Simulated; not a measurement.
Results of a calculation; reference values are marked as such.
All-electron atom: Cl in [Ne] 3s2 3p5. Code: a radial shooting solver on a logarithmic mesh with Libxc functionals. Model: scalar-relativistic Kohn-Sham, BLYP, spin-polarised, spherical densities, point nucleus; open shells are filled with parallel spins first.

Local quantities along the radius. ELF = 1/(1 + alpha^2) is the electron localisation function; alpha = (tau - tau_W)/tau_unif compares the Pauli kinetic energy density with that of the uniform gas (summed over spins); s = |grad rho|/(2 (3 pi^2)^(1/3) rho^(4/3)) is the reduced gradient; r v_xc is r times the local exchange-correlation potential of spin up (hartree bohr); 4 pi r^2 rho is in e/bohr. tau is taken from the large components.

| r (bohr) | ELF | alpha | s | r v_xc | 4 pi r^2 rho |
|---|---|---|---|---|---|
| 0.003326 | 1.000 | 0.01114 | 0.4330 | -0.08818 | 0.4202 |
| 0.004262 | 1.000 | 0.01147 | 0.4264 | -0.1005 | 0.6657 |
| 0.005461 | 1.000 | 0.01200 | 0.4235 | -0.1161 | 1.045 |
| 0.006943 | 1.000 | 0.01275 | 0.4240 | -0.1348 | 1.600 |
| 0.008897 | 1.000 | 0.01388 | 0.4279 | -0.1587 | 2.450 |
| 0.01131 | 1.000 | 0.01547 | 0.4354 | -0.1866 | 3.633 |
| 0.01449 | 1.000 | 0.01790 | 0.4476 | -0.2210 | 5.335 |
| 0.01857 | 1.000 | 0.02164 | 0.4653 | -0.2612 | 7.599 |
| 0.02361 | 0.999 | 0.02739 | 0.4892 | -0.3053 | 10.32 |
| 0.03026 | 0.999 | 0.03743 | 0.5232 | -0.3548 | 13.49 |
| 0.03846 | 0.997 | 0.05507 | 0.5680 | -0.4042 | 16.50 |
| 0.04929 | 0.992 | 0.09137 | 0.6305 | -0.4525 | 18.85 |
| 0.06316 | 0.971 | 0.1723 | 0.7118 | -0.4921 | 19.65 |
| 0.0803 | 0.885 | 0.3603 | 0.8012 | -0.5171 | 18.56 |
| 0.1029 | 0.596 | 0.8225 | 0.8566 | -0.5280 | 16.03 |
| 0.1308 | 0.292 | 1.556 | 0.7561 | -0.5325 | 13.79 |
| 0.1676 | 0.252 | 1.722 | 0.4682 | -0.5588 | 13.58 |
| 0.2148 | 0.480 | 1.041 | 0.2979 | -0.6671 | 15.96 |
| 0.2731 | 0.746 | 0.5834 | 0.3397 | -0.7843 | 18.78 |
| 0.3499 | 0.852 | 0.4164 | 0.4874 | -0.8514 | 18.93 |
| 0.4448 | 0.843 | 0.4320 | 0.7040 | -0.8445 | 15.00 |
| 0.57 | 0.601 | 0.8147 | 1.007 | -0.7635 | 8.912 |
| 0.7305 | 0.135 | 2.532 | 1.048 | -0.6724 | 4.631 |
| 0.9286 | 0.163 | 2.266 | 0.4046 | -0.6580 | 3.741 |
| 1.19 | 0.696 | 0.6604 | 0.3144 | -0.8630 | 4.445 |
| 1.513 | 0.863 | 0.3982 | 0.5391 | -0.9229 | 4.396 |
| 1.939 | 0.838 | 0.4403 | 0.8401 | -0.8831 | 3.114 |
| 2.484 | 0.701 | 0.6531 | 1.278 | -0.7672 | 1.584 |
| 3.158 | 0.426 | 1.161 | 2.005 | -0.6281 | 0.6072 |
| 4.047 | 0.135 | 2.532 | 3.511 | -0.5027 | 0.1614 |
| 5.145 | 0.022 | 6.720 | 6.953 | -0.3586 | 0.03016 |
| 6.593 | 0.002 | 25.35 | 16.74 | -0.2281 | 0.003178 |

On this mesh the ELF has minima near r = 0.15, 0.82 bohr, which separate the shells, and maxima near 0.39 (0.86), 1.5 (0.86).

Self-consistent cycle (total energy in hartree, residual of the potential): 1: -461.560223, 1e+00; 2: -461.603865, 9e-01; 3: -461.636798, 3e-02; 4: -461.637191, 1e-02; 5: -461.637166, 9e-03; 6: -461.637186, 2e-03; 7: -461.637187, 6e-05; 8: -461.637187, 8e-06; 9: -461.637187, 4e-06; 10: -461.637187, 2e-06; 11: -461.637187, 2e-07; 12: -461.637187, 5e-09; 13: -461.637187, 2e-10.

The run behind this took 0.15 s of wall time on one thread (processor not recorded).
